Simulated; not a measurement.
Results of a calculation; reference values are marked as such.
Task: These are the eigenvalues of the occupied orbitals of an atom or ion with whole-number occupations (hartree). Level of theory: scalar-relativistic Kohn-Sham, BLYP, spin-polarised, spherical densities, finite nucleus; Fermi nuclear charge, rms radius of each element as measured or else 0.836 A^(1/3) + 0.57 fm (a radial shooting solver on a logarithmic mesh with Libxc functionals).

1s up: -4202.726
1s down: -4200.970
2s up: -1036.393
2s down: -1033.158
2p up: -930.8766

Which element is it, and in what charge state? The configuration may be excited. Open shells, if any, are filled with parallel spins first.

Result: Z = 88, radium, charge +82: Ra82+ in [He] 2s2 2p2. The list shows which subshells hold electrons but not how many an open one holds; the 1s level, -4202.7 hartree, gives Z - s = 91.7 by -(Z - s)^2/2, which with screening and relativity narrows Z to a few neighbours, and the depths of the outer levels then fix element, charge and occupations together.

Time and hardware: the run behind this needed 0.08 s of wall time on one thread (processor not recorded).
